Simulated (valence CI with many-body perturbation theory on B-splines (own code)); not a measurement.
## E1 line list for Pa LXXVII

Method: configuration interaction combined with many-body perturbation theory (CI+MBPT): five valence electrons over a frozen Dirac-Fock core [Ne], radial functions for each j: 11 s, 11 p, 10 d, 8 f, 5 g, 2 h, with the one-electron correlation potential Σ1, the two-electron term Σ2, the three-electron term Σ3, Breit, model QED; selected CI, second order for the rest, scaled by the run's own slope (own B-spline code, finite nucleus).

The last digits are not significant, and no measured levels were compared; by estimate large intervals hold to a few tenths of a per cent, small ones and those within an open d or f shell to about a per cent. Among the levels kept, up to 3300 cm⁻¹ of a level comes from second order outside the variational space, and about a tenth of that is noise between levels of different J, which matters for small intervals.

Lines 101 to 150 of 593 in falling wavelength, among levels below 2918.0 eV, chosen from the strongest by gf and those to the six lowest levels. Wavelengths and rates use the calculated energies. Electric multipoles are in the length gauge, E1 and E2 with the static RPA response of the core. Weak lines are less certain than strong ones. Lines between different terms over intervals too small for the method are left out, as are lines whose strength nearly cancels. The highest levels of a list are the least certain.

Levels are named by their leading jj configuration (3d3/2^4 stands for four electrons in 3d with j = 3/2), which in mixed levels can hold well under half, so a name can repeat and another be missing. Letters in brackets count levels of one name in rising energy.

```csv
λ vac (nm),Upper,Lower,A (s⁻¹),log gf,Branch %
2.444,(3s^2 3p1/2 3d5/2^2) J=3/2,(3s^2 3p1/2 3p3/2 3d5/2) J=1/2,4.00e+11,-0.84,19.3
2.427,(3s^2 3p1/2 3p3/2 3d5/2) J=3/2 [a],(3s^2 3p1/2 3p3/2^2) J=5/2,6.34e+10,-1.65,9.2
2.424,(3s 3p1/2^2 3p3/2 3d5/2) J=3/2 [a],(3s 3p1/2^2 3p3/2^2) J=3/2,2.32e+11,-1.09,13.0
2.422,(3s^2 3p3/2 3d3/2 3d5/2) J=9/2 [a],(3s^2 3p3/2^2 3d3/2) J=7/2,8.56e+10,-1.12,0.3
2.418,(3s^2 3p1/2 3d5/2^2) J=9/2,(3s^2 3p1/2 3p3/2 3d5/2) J=7/2 [b],1.09e+12,-0.02,71.1
2.417,(3s 3p1/2 3p3/2^2 3d5/2) J=1/2 [a],(3s 3p1/2 3p3/2^3) J=3/2 [a],3.05e+11,-1.27,6.5
2.416,(3s^2 3p1/2 3d5/2^2) J=7/2,(3s^2 3p1/2 3p3/2 3d5/2) J=5/2 [b],1.20e+12,-0.07,62.3
2.415,(3s^2 3p1/2 3d5/2^2) J=5/2,(3s^2 3p1/2 3p3/2 3d5/2) J=3/2 [b],4.38e+11,-0.64,23.9
2.414,(3s 3p1/2 3p3/2^2 3d5/2) J=7/2 [b],(3s 3p1/2 3p3/2^3) J=5/2,1.00e+11,-1.16,1.9
2.408,(3s 3p1/2^2 3d5/2^2) J=7/2,(3s 3p1/2^2 3p3/2 3d5/2) J=5/2 [b],7.44e+11,-0.29,46.7
2.406,(3s^2 3p1/2 3p3/2 3d5/2) J=5/2 [a],(3s^2 3p1/2 3p3/2^2) J=5/2,3.41e+11,-0.75,60.5
2.405,(3s^2 3p3/2 3d3/2 3d5/2) J=3/2 [a],(3s^2 3p3/2^2 3d3/2) J=1/2,2.29e+11,-1.10,0.8
2.402,(3s^2 3p3/2 3d3/2 3d5/2) J=5/2 [b],(3s^2 3p3/2^2 3d3/2) J=3/2 [a],1.33e+11,-1.16,0.6
2.395,(3s^2 3p1/2 3d3/2 3d5/2) J=7/2 [a],(3s^2 3p1/2 3p3/2 3d3/2) J=7/2,1.78e+11,-0.91,13.7
2.393,(3s 3p1/2^2 3d5/2^2) J=3/2,(3s 3p1/2^2 3p3/2 3d5/2) J=3/2 [b],2.78e+11,-1.02,15.4
2.392,(3s 3p1/2^2 3d3/2 3d5/2) J=3/2 [b],(3s 3p1/2^2 3p3/2 3d3/2) J=1/2 [b],2.19e+11,-1.12,23.1
2.389,(3s^2 3p3/2 3d3/2 3d5/2) J=3/2 [a],(3s^2 3p3/2^2 3d3/2) J=3/2 [a],2.06e+11,-1.15,0.8
2.376,(3s^2 3p1/2 3d3/2 3d5/2) J=5/2 [b],(3s^2 3p1/2 3p3/2 3d3/2) J=3/2 [b],7.38e+11,-0.43,2.3
2.371,(3s^2 3p3/2 3d3/2 3d5/2) J=1/2 [a],(3s^2 3p3/2^2 3d3/2) J=1/2,3.43e+11,-1.24,1.0
2.367,(3s 3p1/2^2 3d5/2^2) J=3/2,(3s 3p1/2^2 3p3/2 3d5/2) J=1/2,3.84e+11,-0.89,21.3
2.366,(3s 3p1/2^2 3d5/2^2) J=9/2,(3s 3p1/2^2 3p3/2 3d5/2) J=7/2 [a],7.78e+11,-0.19,50.9
2.366,(3s 3p1/2 3p3/2^2 3d5/2) J=3/2 [b],(3s 3p1/2 3p3/2^3) J=5/2,4.37e+11,-0.83,6.4
2.362,(3s^2 3p1/2 3d5/2^2) J=5/2,(3s^2 3p1/2 3p3/2 3d5/2) J=7/2 [b],2.45e+11,-0.91,13.4
2.361,(3s 3p1/2 3p3/2^2 3d5/2) J=3/2 [c],(3s 3p1/2 3p3/2^3) J=1/2,2.17e+11,-1.14,3.3
2.360,(3s^2 3p1/2 3p3/2 3d5/2) J=3/2 [a],(3s^2 3p1/2 3p3/2^2) J=3/2,5.20e+11,-0.76,75.8
2.359,(3s 3p1/2^2 3d3/2 3d5/2) J=7/2 [b],(3s 3p1/2^2 3p3/2 3d3/2) J=5/2 [b],4.27e+11,-0.54,45.4
2.359,(3s^2 3p3/2 3d3/2 3d5/2) J=5/2 [b],(3s^2 3p3/2^2 3d3/2) J=5/2,3.13e+11,-0.81,1.4
2.358,(3s 3p1/2^2 3d3/2 3d5/2) J=5/2 [b],(3s 3p1/2^2 3p3/2 3d3/2) J=3/2 [b],3.76e+11,-0.73,40.5
2.357,(3s 3p1/2^2 3d3/2 3d5/2) J=1/2,(3s 3p1/2^2 3p3/2 3d3/2) J=1/2 [b],5.60e+11,-1.03,55.7
2.344,(3s^2 3p3/2 3d3/2 3d5/2) J=7/2 [b],(3s^2 3p3/2^2 3d3/2) J=7/2,5.92e+11,-0.41,3.7
2.343,(3s 3p1/2 3p3/2^2 3d5/2) J=5/2 [a],(3s 3p1/2 3p3/2^3) J=3/2 [a],2.20e+11,-0.97,4.4
2.341,(3s 3p1/2^2 3p3/2 3d5/2) J=5/2 [a],(3s 3p1/2^2 3p3/2^2) J=5/2,5.56e+11,-0.56,29.2
2.341,(3s^2 3p1/2 3p3/2 3d5/2) J=5/2 [a],(3s^2 3p1/2 3p3/2^2) J=3/2,1.96e+11,-1.01,34.8
2.339,(3s^2 3p1/2^2 3d5/2) J=5/2,(3s^2 3p1/2^2 3p3/2) J=3/2,7.89e+11,-0.41,100.0
2.336,(3s^2 3p3/2 3d3/2 3d5/2) J=5/2 [b],(3s^2 3p3/2^2 3d3/2) J=7/2,1.21e+11,-1.23,0.5
2.335,(3s 3p1/2 3p3/2^2 3d5/2) J=1/2 [c],(3s 3p1/2 3p3/2^3) J=3/2 [b],5.11e+11,-1.08,6.2
2.333,(3s 3p1/2^2 3d5/2^2) J=7/2,(3s 3p1/2^2 3p3/2 3d5/2) J=7/2 [b],3.72e+11,-0.61,23.3
2.331,(3s^2 3p3/2 3d3/2 3d5/2) J=3/2 [b],(3s^2 3p3/2^2 3d3/2) J=3/2 [b],7.65e+11,-0.60,3.9
2.330,(3s^2 3p1/2 3d3/2 3d5/2) J=5/2 [a],(3s^2 3p1/2 3p3/2 3d3/2) J=3/2 [a],5.63e+11,-0.56,25.5
2.329,(3s^2 3p1/2 3p3/2 3d5/2) J=3/2 [b],(3s^2 3p1/2 3p3/2^2) J=1/2,7.97e+11,-0.59,78.2
2.326,(3s^2 3p1/2 3d3/2 3d5/2) J=7/2 [a],(3s^2 3p1/2 3p3/2 3d3/2) J=5/2 [a],6.65e+11,-0.36,51.3
2.324,(3s 3p1/2^2 3p3/2 3d5/2) J=1/2,(3s 3p1/2^2 3p3/2^2) J=1/2,8.13e+11,-0.88,78.4
2.323,(3s^2 3p1/2 3d3/2 3d5/2) J=3/2 [b],(3s^2 3p1/2 3p3/2 3d3/2) J=3/2 [b],1.97e+11,-1.20,0.6
2.320,(3s 3p1/2 3p3/2^2 3d5/2) J=1/2 [c],(3s 3p1/2 3p3/2^3) J=1/2,6.30e+11,-0.99,7.6
2.319,(3s^2 3p1/2 3d5/2^2) J=7/2,(3s^2 3p1/2 3p3/2 3d5/2) J=5/2 [a],9.17e+10,-1.23,4.7
2.318,(3s^2 3p1/2 3d3/2 3d5/2) J=9/2,(3s^2 3p1/2 3p3/2 3d3/2) J=7/2,8.44e+11,-0.17,96.4
2.314,(3s 3p1/2^2 3d3/2 3d5/2) J=7/2 [a],(3s 3p1/2^2 3p3/2 3d3/2) J=5/2 [a],6.26e+11,-0.40,76.1
2.312,(3s^2 3p1/2 3p3/2 3d5/2) J=1/2,(3s^2 3p1/2 3p3/2^2) J=1/2,1.08e+12,-0.76,78.8
2.311,(3s 3p1/2^2 3d3/2 3d5/2) J=3/2 [b],(3s 3p1/2^2 3p3/2 3d3/2) J=3/2 [b],4.18e+11,-0.87,44.2
2.309,(3s^2 3p1/2 3p3/2 3d5/2) J=5/2 [b],(3s^2 3p1/2 3p3/2^2) J=5/2,3.21e+11,-0.81,17.7
```

Run time: the run behind this took 2.6 min (wall time) on one thread of Arm Neoverse V1. The host was shared with other jobs.
